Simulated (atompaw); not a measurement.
# Logarithmic derivatives: Ti (Z = 22), PAW (atompaw)

| Property | Result |
| --- | --- |
| Element | Ti (Z = 22) |
| Generator | atompaw 4.2.0.5 |
| Type | PAW |
| Functional | LDA (PW92) |
| Relativity | scalar-relativistic |
| Frozen core | [Ne] 3s2 |
| Valence charge | 10 |
| Reference configuration | 3p6 3d2 4s2 4p0 |
| Partial waves | 4s (bound): rc 3.00 bohr; 4s channel at 2.25 Ry: rc 3.00 bohr; 3p (bound): rc 1.25 bohr; 4p (bound, empty): rc 1.95 bohr; 3d (bound): rc 3.00 bohr; 3d channel at 0.15 Ry: rc 3.00 bohr |
| Local potential | ultrasoft scheme with l = 3 at 1 Ry, radius 2.50 bohr |
| Core correction | smooth core density matched at 2.40 bohr |
| Augmentation charge | sinc compensation charge, radius 2.55 bohr; PAW radius 3.00 bohr; waves and projectors: custom rrkj vanderbiltortho |

The phase is arctan(r·u′/u) with u = r·R(r), unwrapped; energies in Ry, scanned from -5 to 5 Ry. A pole is an energy at which the radial function vanishes at the test radius. The pseudo phase is shifted by a multiple of π to meet the all-electron one at the reference energy, and phase errors are pseudo minus all-electron; the curves can meet again beyond the range given. Levels narrower than the energy grid can be missing from the lists of poles. n/a: not evaluated, since a narrow level or a reset projector energy made the automatic matching unsafe.

| channel | radius (bohr) | reference energy (Ry) | poles, all-electron | poles, pseudo | unbroken range about the reference energy with phases within 0.05 rad | phase error 1 Ry above the reference energy (rad) |
| --- | --- | --- | --- | --- | --- | --- |
| s | 3.02 | -0.34 | 1.17 | 1.16, 3.29 | n/a | n/a |
| p | 3.02 | -0.11 | -2.83, 1.93 | -2.83, 1.91 | below 3.9 | -0.001 |
| d | 3.02 | -0.33 | -0.17, 3.20 | -0.17, 2.97 | below 1.0 | -0.004 |

Phases in the p channel:

```tsv
E (Ry)	all-electron	pseudo
-5.00	1.414	1.414
-4.52	1.405	1.405
-4.04	1.393	1.393
-3.56	1.376	1.376
-3.08	1.338	1.338
-2.60	-1.765	-1.765
-2.12	-1.810	-1.810
-1.64	-1.853	-1.853
-1.16	-1.921	-1.921
-0.68	-2.050	-2.050
-0.20	-2.405	-2.405
0.28	-3.593	-3.593
0.76	-4.357	-4.358
1.24	-4.578	-4.580
1.72	-4.681	-4.683
2.20	-4.749	-4.752
2.68	-4.808	-4.814
3.16	-4.875	-4.886
3.64	-4.974	-4.999
4.12	-5.190	-5.276
4.60	-6.006	-6.388
```

The atompaw run behind this needed 4.7 s (wall time) on one thread (processor not recorded).
